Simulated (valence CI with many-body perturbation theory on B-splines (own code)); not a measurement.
## E1 transitions of No⁹⁵⁺

Level of theory: configuration interaction combined with many-body perturbation theory (CI+MBPT): five valence electrons over a frozen Dirac-Fock core [He], a basis of 9 s, 9 p, 8 d, 6 f, 3 g, 1 h functions for each j, with the one-electron correlation potential Σ1 (screened to all orders), the two-electron term Σ2, the three-electron term Σ3, Breit, model QED; selected single and double excitations, second order for the rest (own B-spline code, finite nucleus).

No measured spectrum was set against this ion. As an estimate, large intervals hold to a few tenths of a per cent, small ones and those within an open d or f shell to about a per cent. Among the levels kept, up to 1500 cm⁻¹ of a level comes from second order outside the variational space, and about a tenth of that is noise between levels of different J, which matters for small intervals.

Lines 201 to 250 of 262 in falling wavelength, among levels below 1926.1 Ry, chosen from the strongest by gf and those to the six lowest levels. Wavelengths and rates use the calculated energies. Electric multipoles are in the length gauge, E1 and E2 with the static RPA response of the core. Weak lines are less certain than strong ones. Lines between different terms over intervals too small for the method are left out, as are lines whose strength nearly cancels. The highest levels of a list are the least certain.

Levels are named by their leading jj configuration (3d3/2^4 stands for four electrons in 3d with j = 3/2), which in mixed levels can hold well under half, so a name can repeat and another be missing. Letters in brackets count levels of one name in rising energy.

```
λ vac (nm)                               Upper                       Lower   A (s⁻¹)  log gf  Branch %
   0.06645  (2s^2 2p1/2 2p3/2 3d3/2) J=5/2 [b]  (2s^2 2p1/2 2p3/2^2) J=3/2  2.79e+14   -0.96       3.1
   0.06643  (2s^2 2p1/2 2p3/2 3d3/2) J=3/2 [b]  (2s^2 2p1/2 2p3/2^2) J=3/2  4.07e+13   -1.97       0.5
   0.06637  (2s^2 2p1/2 2p3/2 3d3/2) J=1/2 [b]  (2s^2 2p1/2 2p3/2^2) J=3/2  4.08e+14   -1.27       4.9
   0.06627  (2s 2p1/2^2 2p3/2 3d3/2) J=3/2 [b]  (2s 2p1/2^2 2p3/2^2) J=5/2  1.32e+14   -1.46       9.8
   0.06625  (2s 2p1/2^2 2p3/2 3d3/2) J=5/2 [b]  (2s 2p1/2^2 2p3/2^2) J=5/2  1.79e+14   -1.15      20.9
   0.06558  (2s 2p1/2^2 2p3/2 3p3/2) J=3/2 [a]  (2s^2 2p1/2 2p3/2^2) J=1/2  2.89e+12   -3.13       0.3
   0.06544  (2s 2p1/2^2 2p3/2 3p3/2) J=1/2 [a]  (2s^2 2p1/2 2p3/2^2) J=1/2  4.91e+12   -3.20       0.4
   0.06540  (2s^2 2p1/2 2p3/2 3d5/2) J=3/2 [a]  (2s^2 2p1/2 2p3/2^2) J=1/2  1.08e+14   -1.56       2.7
   0.06533      (2s 2p1/2^2 2p3/2 3p3/2) J=7/2  (2s^2 2p1/2 2p3/2^2) J=5/2  4.21e+12   -2.67       7.6
   0.06525  (2s 2p1/2^2 2p3/2 3p3/2) J=3/2 [a]  (2s^2 2p1/2 2p3/2^2) J=5/2  2.13e+13   -2.27       2.3
   0.06524  (2s^2 2p1/2 2p3/2 3d5/2) J=3/2 [b]  (2s^2 2p1/2 2p3/2^2) J=1/2  5.49e+15    0.15      90.0
   0.06524      (2s^2 2p1/2 2p3/2 3d5/2) J=1/2  (2s^2 2p1/2 2p3/2^2) J=1/2  5.47e+15   -0.16      91.0
   0.06520          (2s^2 2p1/2^2 3d5/2) J=5/2  (2s^2 2p1/2^2 2p3/2) J=3/2  5.60e+15    0.33     100.0
   0.06519  (2s 2p1/2^2 2p3/2 3p3/2) J=3/2 [a]  (2s^2 2p1/2 2p3/2^2) J=3/2  1.06e+14   -1.57      11.6
   0.06516  (2s 2p1/2^2 2p3/2 3p3/2) J=5/2 [a]  (2s^2 2p1/2 2p3/2^2) J=5/2  9.85e+13   -1.42       8.2
   0.06514  (2s^2 2p1/2 2p3/2 3d5/2) J=7/2 [a]  (2s^2 2p1/2 2p3/2^2) J=5/2  1.21e+14   -1.21      93.7
   0.06510  (2s 2p1/2^2 2p3/2 3p3/2) J=5/2 [a]  (2s^2 2p1/2 2p3/2^2) J=3/2  3.90e+14   -0.83      32.6
   0.06507  (2s^2 2p1/2 2p3/2 3d5/2) J=3/2 [a]  (2s^2 2p1/2 2p3/2^2) J=5/2  2.76e+14   -1.15       6.8
   0.06507  (2s^2 2p1/2 2p3/2 3d5/2) J=5/2 [a]  (2s^2 2p1/2 2p3/2^2) J=5/2  2.49e+15   -0.02      54.5
   0.06501  (2s^2 2p1/2 2p3/2 3d5/2) J=3/2 [a]  (2s^2 2p1/2 2p3/2^2) J=3/2  3.56e+15   -0.04      88.4
   0.06501  (2s^2 2p1/2 2p3/2 3d5/2) J=5/2 [a]  (2s^2 2p1/2 2p3/2^2) J=3/2  2.07e+15   -0.10      45.3
   0.06500  (2s^2 2p1/2 2p3/2 3d5/2) J=5/2 [b]  (2s^2 2p1/2 2p3/2^2) J=5/2  1.75e+15   -0.18      21.8
   0.06500  (2s 2p1/2^2 2p3/2 3p3/2) J=3/2 [b]  (2s^2 2p1/2 2p3/2^2) J=1/2  2.46e+13   -2.20       2.4
   0.06498  (2s^2 2p1/2 2p3/2 3d5/2) J=7/2 [b]  (2s^2 2p1/2 2p3/2^2) J=5/2  8.96e+15    0.66     100.0
   0.06497  (2s 2p1/2^2 2p3/2 3p3/2) J=1/2 [b]  (2s^2 2p1/2 2p3/2^2) J=1/2  2.34e+14   -1.53      35.1
   0.06494  (2s^2 2p1/2 2p3/2 3d5/2) J=5/2 [b]  (2s^2 2p1/2 2p3/2^2) J=3/2  6.20e+15    0.37      77.2
   0.06492  (2s^2 2p1/2 2p3/2 3d5/2) J=3/2 [b]  (2s^2 2p1/2 2p3/2^2) J=5/2  5.92e+14   -0.82       9.7
   0.06486  (2s^2 2p1/2 2p3/2 3d5/2) J=3/2 [b]  (2s^2 2p1/2 2p3/2^2) J=3/2  1.66e+11   -4.38       0.0
   0.06485      (2s^2 2p1/2 2p3/2 3d5/2) J=1/2  (2s^2 2p1/2 2p3/2^2) J=3/2  5.17e+14   -1.19       8.6
   0.06477  (2s 2p1/2^2 2p3/2 3p3/2) J=5/2 [b]  (2s^2 2p1/2 2p3/2^2) J=5/2  5.40e+13   -1.69       4.3
   0.06472  (2s 2p1/2^2 2p3/2 3p3/2) J=5/2 [b]  (2s^2 2p1/2 2p3/2^2) J=3/2  1.77e+14   -1.18      14.0
   0.06468  (2s 2p1/2^2 2p3/2 3p3/2) J=3/2 [b]  (2s^2 2p1/2 2p3/2^2) J=5/2  1.44e+13   -2.44       1.4
   0.06462  (2s 2p1/2^2 2p3/2 3p3/2) J=3/2 [b]  (2s^2 2p1/2 2p3/2^2) J=3/2  3.53e+13   -2.05       3.5
   0.06459  (2s 2p1/2^2 2p3/2 3p3/2) J=1/2 [b]  (2s^2 2p1/2 2p3/2^2) J=3/2  2.28e+13   -2.54       3.4
   0.05391     (2s^2 2p1/2 2p3/2 3s) J=3/2 [a]  (2s^2 2p1/2^2 2p3/2) J=3/2  9.67e+13   -1.77      12.8
   0.05387         (2s^2 2p1/2 2p3/2 3s) J=5/2  (2s^2 2p1/2^2 2p3/2) J=3/2  2.02e+14   -1.28      23.7
   0.05387         (2s^2 2p1/2 2p3/2 3s) J=1/2  (2s^2 2p1/2^2 2p3/2) J=3/2  1.96e+14   -1.77      11.5
   0.05384     (2s^2 2p1/2 2p3/2 3s) J=3/2 [b]  (2s^2 2p1/2^2 2p3/2) J=3/2  1.20e+14   -1.68       7.3
   0.05227      (2s 2p1/2^2 2p3/2 3p1/2) J=5/2  (2s^2 2p1/2^2 2p3/2) J=3/2  2.26e+15   -0.26      99.2
   0.05226  (2s 2p1/2^2 2p3/2 3p1/2) J=3/2 [a]  (2s^2 2p1/2^2 2p3/2) J=3/2  8.86e+14   -0.84      98.5
   0.05196      (2s 2p1/2^2 2p3/2 3p1/2) J=1/2  (2s^2 2p1/2^2 2p3/2) J=3/2  2.38e+15   -0.72      84.5
   0.05196  (2s 2p1/2^2 2p3/2 3p1/2) J=3/2 [b]  (2s^2 2p1/2^2 2p3/2) J=3/2  1.40e+15   -0.64      77.0
   0.05153             (2s^2 2p1/2^2 4s) J=1/2  (2s^2 2p1/2^2 2p3/2) J=3/2  3.43e+14   -1.56      46.3
   0.04959          (2s^2 2p1/2^2 4d3/2) J=3/2  (2s^2 2p1/2^2 2p3/2) J=3/2  2.98e+14   -1.36      37.0
   0.04922          (2s^2 2p1/2^2 4d5/2) J=5/2  (2s^2 2p1/2^2 2p3/2) J=3/2  1.18e+15   -0.59      66.6
   0.04901  (2s^2 2p1/2 2p3/2 3d3/2) J=5/2 [a]  (2s^2 2p1/2^2 2p3/2) J=3/2  8.59e+13   -1.73      12.0
   0.04900  (2s^2 2p1/2 2p3/2 3d3/2) J=3/2 [a]  (2s^2 2p1/2^2 2p3/2) J=3/2  1.29e+15   -0.73      55.1
   0.04897  (2s^2 2p1/2 2p3/2 3d3/2) J=1/2 [a]  (2s^2 2p1/2^2 2p3/2) J=3/2  4.58e+14   -1.48      30.7
   0.04894  (2s^2 2p1/2 2p3/2 3d3/2) J=5/2 [b]  (2s^2 2p1/2^2 2p3/2) J=3/2  8.60e+15    0.27      95.8
   0.04893  (2s^2 2p1/2 2p3/2 3d3/2) J=3/2 [b]  (2s^2 2p1/2^2 2p3/2) J=3/2  6.75e+15   -0.01      83.8
```

The run behind this took 2.4 min on one thread of Arm Neoverse V2. The host was shared, so the time is rough.
